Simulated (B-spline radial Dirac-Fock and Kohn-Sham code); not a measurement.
**What relativity does to the binding energies of No²²⁺**

System: the No²²⁺ ion in the configuration 1s2 2s2 2p6 3s2 3p6 3d10 4s2 4p6 4d10 4f14 5s2 5p6 5d10 6s2.

Both columns are ΔSCF binding energies of the configuration average from a radial atomic solver: non-relativistic Hartree-Fock with a point nucleus, and Dirac-Fock with a finite nucleus and the Coulomb interaction alone, averaged over the two j levels with weights 2j+1.

| shell | Hartree-Fock (eV) | Dirac-Fock (eV) | shift (eV) | shift (%) |
| --- | --- | --- | --- | --- |
| 1s | 125686.4 | 150823.3 | +25136.93 | +20.00 |
| 2s | 22867.2 | 29949.7 | +7082.48 | +30.97 |
| 2p | 22188.6 | 24655.3 | +2466.71 | +11.12 |
| 3s | 6429.4 | 8282.9 | +1853.56 | +28.83 |
| 3p | 6091.3 | 6807.1 | +715.76 | +11.75 |
| 3d | 5466.9 | 5432.9 | -33.96 | -0.62 |
| 4s | 2135.8 | 2665.6 | +529.75 | +24.80 |
| 4p | 1972.5 | 2170.5 | +197.96 | +10.04 |
| 4d | 1669.8 | 1656.1 | -13.75 | -0.82 |
| 4f | 1245.4 | 1183.9 | -61.49 | -4.94 |
| 5s | 870.2 | 1022.2 | +152.04 | +17.47 |
| 5p | 796.3 | 849.3 | +53.00 | +6.66 |
| 5d | 661.8 | 655.1 | -6.73 | -1.02 |
| 6s | 441.5 | 496.5 | +54.96 | +12.45 |

Relativity binds 1s, 2s, 2p, 3s, 3p, 4s, 4p, 5s, 5p, 6s more strongly, among those listed most of all 2s in relative terms, and 3d, 4d, 4f, 5d more weakly, because the contracted s and p shells screen the nucleus better.

Values without a named source are computed, but for edge energies of neutral atoms, which are taken from tables.
